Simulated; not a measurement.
Program: an electronic-structure code.

A structure relaxed at PBE0-D4/def2-TZVP, charge 0, multiplicity 1:

```xyz
10

C     1.273   -0.312    0.646
O    -0.073    0.188    0.727
Ga   -1.321    0.097   -0.886
Cl   -0.029    0.859   -2.429
Cl   -2.786    1.460   -0.107
Cl   -1.735   -2.001   -0.948
H     1.706   -0.327    1.645
H     1.868    0.296   -0.035
H     1.196   -1.328    0.263
H    -0.098    1.067    1.123
```

(1) Give its formula and SMILES.

(2) Summarise the bond lengths by kind.

Results:

(1) CH4Cl3GaO, `C[OH+][Ga-]([Cl])([Cl])[Cl]`.

(2) 1 × C–O 1.438 Å; 3 × C–H 1.088 to 1.090 Å; 1 × Ga–O 2.042 Å; 1 × H–O 0.964 Å; 3 × Cl–Ga 2.139 to 2.151 Å.

Wall-clock time of a run on this molecule: PBE0-D4/def2-TZVP vibrational analysis, 5.6 min. It ran on 4 threads of Arm Neoverse V1. Shared host; development build.
